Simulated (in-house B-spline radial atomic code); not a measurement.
Radial electron density of neutral tennessine, [Rn] 5f14 6d10 7s2 7p5. Method: scalar-relativistic (X2C) B97-1, spin-polarised, spherical fractional occupations, Fermi nucleus of rms radius 6.1289 fm. Calculated with a B-spline radial code for spherical atoms.

Caution: exact exchange at fractional occupations of open shells leaves self-interaction of up to several eV.

One-electron X2C: radii and densities carry no picture-change correction, so inner-shell <1/r> comes out high (for 1s by about 2 % at Z = 33, 5 % at 54, 10 % at 75, 30 % at 118) and <r> low.

Columns: r (bohr), 4πr²n(r) (electrons per bohr), bar.

```
0.000171     37.6 #######
0.000216    47.74 ########
0.000273    59.42 ##########
0.000344    72.57 #############
0.000435    87.72 ###############
 0.00055    104.7 ##################
0.000694    123.2 ######################
0.000877    143.2 #########################
 0.00111    164.2 #############################
  0.0014    184.6 ################################
 0.00177    203.5 ####################################
 0.00223    218.5 ######################################
 0.00282    227.7 ########################################
 0.00356    228.7 ########################################
  0.0045    220.1 #######################################
 0.00568    202.8 ####################################
 0.00718    180.6 ################################
 0.00906    161.9 ############################
  0.0114    156.5 ###########################
  0.0145    172.8 ##############################
  0.0183    207.1 ####################################
  0.0231    241.6 ##########################################
  0.0291    250.9 ############################################
  0.0368    226.2 ########################################
  0.0465    195.5 ##################################
  0.0587    202.3 ###################################
  0.0742    240.2 ##########################################
  0.0937      243 ###########################################
   0.118    194.5 ##################################
   0.149    171.8 ##############################
   0.189    195.5 ##################################
   0.239    171.3 ##############################
   0.301    105.1 ##################
   0.381    82.97 ###############
   0.481     85.3 ###############
   0.607    64.77 ###########
   0.767    41.27 #######
   0.969    28.39 #####
    1.22    18.93 ###
    1.55    11.07 ##
    1.95    6.453 #
    2.47    3.701 #
    3.11    1.955 
    3.93   0.8191 
    4.97   0.2463 
    6.28  0.04803 
    7.93 0.005433 
      10 0.0003272
```

On this grid the curve has 5 maxima, near 0.00356, 0.0291, 0.0937, 0.189, 0.481 bohr.

The 7p up radial function P(r) = rR(r), positive near the nucleus:

| r (bohr) | P |
| --- | --- |
| 0.000216 | 0.0007534 |
| 0.000344 | 0.001332 |
| 0.00055 | 0.002326 |
| 0.000877 | 0.00406 |
| 0.0014 | 0.007159 |
| 0.00223 | 0.01266 |
| 0.00356 | 0.02235 |
| 0.00568 | 0.0384 |
| 0.00906 | 0.06178 |
| 0.0145 | 0.08677 |
| 0.0231 | 0.08949 |
| 0.0368 | 0.02987 |
| 0.0587 | -0.0862 |
| 0.0937 | -0.09373 |
| 0.149 | 0.1102 |
| 0.239 | 0.07188 |
| 0.381 | -0.2212 |
| 0.607 | 0.1249 |
| 0.969 | 0.2717 |
| 1.55 | -0.3877 |
| 2.47 | -0.6858 |
| 3.93 | -0.3894 |
| 6.28 | -0.09183 |
| 10 | -0.00684 |

Run time: the run behind this needed 0.37 s on one thread (processor not recorded).
